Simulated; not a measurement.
Program: an electronic-structure code.

Input file:

```yaml
crystal:
  periodic: [false, false, false]
  atoms:
    - { symbol: C, position_ang: [-1.565423, -0.46406, 0.053415] }
    - { symbol: C, position_ang: [-0.172022, -0.129975, 0.511398] }
    - { symbol: F, position_ang: [-0.106749, -0.305989, 1.863803] }
    - { symbol: O, position_ang: [0.215011, 1.185666, 0.21668] }
    - { symbol: Ge, position_ang: [1.735976, 0.570442, -0.544923] }
    - { symbol: O, position_ang: [0.820237, -0.92071, -0.086604] }
    - { symbol: H, position_ang: [-1.792072, -1.507902, 0.307438] }
    - { symbol: H, position_ang: [-1.646529, -0.32846, -1.032378] }
    - { symbol: H, position_ang: [-2.282841, 0.197091, 0.557189] }
    - { symbol: H, position_ang: [1.826162, 0.814952, -2.055605] }
    - { symbol: H, position_ang: [3.03375, 0.831944, 0.230288] }
magnetization:
  spin_polarized: true
  initial_magnetization: 1
basis:
  gaussian: { orbitals: def2-SVP }
hamiltonian:
  xc: pbe0
neb:
  order_check: false
  images: 7
  f_tol: 0.03
  max_iterations: 8
  spring: { min: 2.0, max: 10.0 }
  final_atoms:
    - { symbol: C, position_ang: [-1.56625657, -0.46115454, 0.05418476] }
    - { symbol: C, position_ang: [-0.13511037, -0.26028084, 0.47325022] }
    - { symbol: F, position_ang: [0.02892041, -0.78883908, 1.72168849] }
    - { symbol: O, position_ang: [0.2561977, 1.08624304, 0.50720741] }
    - { symbol: Ge, position_ang: [1.70145808, 0.69512738, -0.5077999] }
    - { symbol: O, position_ang: [0.792228, -0.86413759, -0.38881397] }
    - { symbol: H, position_ang: [-2.23068822, 0.04331723, 0.768419] }
    - { symbol: H, position_ang: [-1.79586813, -1.53499521, 0.04097118] }
    - { symbol: H, position_ang: [-1.72672549, -0.04355809, -0.94773402] }
    - { symbol: H, position_ang: [1.68089343, 1.32964163, -1.90325174] }
    - { symbol: H, position_ang: [3.06045114, 0.74163507, 0.20257958] }
  initial_path:
    images:
      - { positions_ang: [[-1.565423, -0.46406, 0.053415], [-0.172022, -0.129975, 0.511398], [-0.106749, -0.305989, 1.863803], [0.215011, 1.185666, 0.21668], [1.735976, 0.570442, -0.544923], [0.820237, -0.92071, -0.086604], [-1.792072, -1.507902, 0.307438], [-1.646529, -0.32846, -1.032378], [-2.282841, 0.197091, 0.557189], [1.826162, 0.814952, -2.055605], [3.03375, 0.831944, 0.230288]] }
      - { positions_ang: [[-1.54466916, -0.46993244, 0.05089906], [-0.15990107, -0.15965384, 0.5305951], [-0.09487469, -0.40497157, 1.86804374], [0.24839465, 1.16996086, 0.28985579], [1.70833396, 0.59426459, -0.54838463], [0.82511152, -0.9082247, -0.1221412], [-1.88110486, -1.36379633, 0.41893571], [-1.58724161, -0.52372412, -1.00148294], [-2.19450711, 0.28966943, 0.34789174], [1.72408957, 0.89890191, -2.03519391], [3.02186881, 0.8205052, 0.22168255]] }
      - { positions_ang: [[-1.52391531, -0.47580489, 0.04838311], [-0.14778015, -0.18933268, 0.5497922], [-0.08300038, -0.50395413, 1.87228447], [0.2817783, 1.15425573, 0.36303158], [1.68069192, 0.61808718, -0.55184626], [0.82998603, -0.89573939, -0.1576784], [-1.97013772, -1.21969067, 0.53043342], [-1.52795423, -0.71898823, -0.97058789], [-2.10617323, 0.38224785, 0.13859449], [1.62201714, 0.98285183, -2.01478281], [3.00998762, 0.8090664, 0.21307709]] }
      - { positions_ang: [[-1.50316147, -0.48167733, 0.04586717], [-0.13565922, -0.21901152, 0.56898929], [-0.07112608, -0.6029367, 1.87652521], [0.31516195, 1.13855059, 0.43620737], [1.65304988, 0.64190977, -0.55530789], [0.83486055, -0.88325409, -0.1932156], [-2.05917058, -1.075585, 0.64193114], [-1.46866684, -0.91425235, -0.93969283], [-2.01783934, 0.47482628, -0.07070277], [1.51994471, 1.06680174, -1.99437172], [2.99810643, 0.7976276, 0.20447164]] }
      - { positions_ang: [[-1.48240763, -0.48754978, 0.04335123], [-0.12353829, -0.24869036, 0.58818639], [-0.05925177, -0.70191926, 1.88076595], [0.3485456, 1.12284546, 0.50938316], [1.62540784, 0.66573236, -0.55876953], [0.83973507, -0.87076879, -0.2287528], [-2.14820344, -0.93147933, 0.75342885], [-1.40937946, -1.10951646, -0.90879778], [-1.92950545, 0.5674047, -0.28000003], [1.41787228, 1.15075165, -1.97396063], [2.98622525, 0.7861888, 0.19586619]] }
      - { positions_ang: [[-1.50336986, -0.48095097, 0.04605961], [-0.12643131, -0.25158798, 0.55945235], [-0.03720872, -0.72364922, 1.84099658], [0.32545863, 1.11369486, 0.50883922], [1.6444204, 0.67308112, -0.54602712], [0.8278583, -0.86911099, -0.26876809], [-2.16882463, -0.68778019, 0.75717639], [-1.50600162, -1.21588615, -0.67135554], [-1.87881046, 0.414664, -0.44693352], [1.48362757, 1.19547415, -1.95628341], [3.00478172, 0.77505037, 0.19754453]] }
      - { positions_ang: [[-1.5243321, -0.47435216, 0.04876799], [-0.12932433, -0.2544856, 0.53071831], [-0.01516568, -0.74537917, 1.80122722], [0.30237165, 1.10454425, 0.50829528], [1.66343296, 0.68042987, -0.53328471], [0.81598154, -0.86745319, -0.30878339], [-2.18944583, -0.44408105, 0.76092393], [-1.60262379, -1.32225584, -0.4339133], [-1.82811547, 0.2619233, -0.61386702], [1.54938285, 1.24019664, -1.93860619], [3.02333819, 0.76391194, 0.19922288]] }
      - { positions_ang: [[-1.54529433, -0.46775335, 0.05147638], [-0.13221735, -0.25738322, 0.50198426], [0.00687736, -0.76710913, 1.76145785], [0.27928468, 1.09539365, 0.50775135], [1.68244552, 0.68777863, -0.52054231], [0.80410477, -0.86579539, -0.34879868], [-2.21006702, -0.20038191, 0.76467147], [-1.69924596, -1.42862552, -0.19647106], [-1.77742048, 0.1091826, -0.78080052], [1.61513814, 1.28491913, -1.92092897], [3.04189467, 0.75277351, 0.20090123]] }
      - { positions_ang: [[-1.56625657, -0.46115454, 0.05418476], [-0.13511037, -0.26028084, 0.47325022], [0.02892041, -0.78883908, 1.72168849], [0.2561977, 1.08624304, 0.50720741], [1.70145808, 0.69512738, -0.5077999], [0.792228, -0.86413759, -0.38881397], [-2.23068822, 0.04331723, 0.768419], [-1.79586813, -1.53499521, 0.04097118], [-1.72672549, -0.04355809, -0.94773402], [1.68089343, 1.32964163, -1.90325174], [3.06045114, 0.74163507, 0.20257958]] }
```

Run as:

```bash
$ dft run input.yaml --threads 2 --pin off --max-ram 3072MiB --backend cpu --events-out ev --progress --plain --runs-dir out
```

What does the program answer?

The input was rejected before any iteration.

```
Error: a molecule whose nuclei and cores have a total charge of 74 cannot have a net charge of 0 together with 1 unpaired electrons
```

Cost: the PBE0/def2-SVP path search behind this (11 atoms in its input) lasted 0.03 s of wall time on 2 threads of Arm Neoverse V1. The host was shared, and the program was a development build.
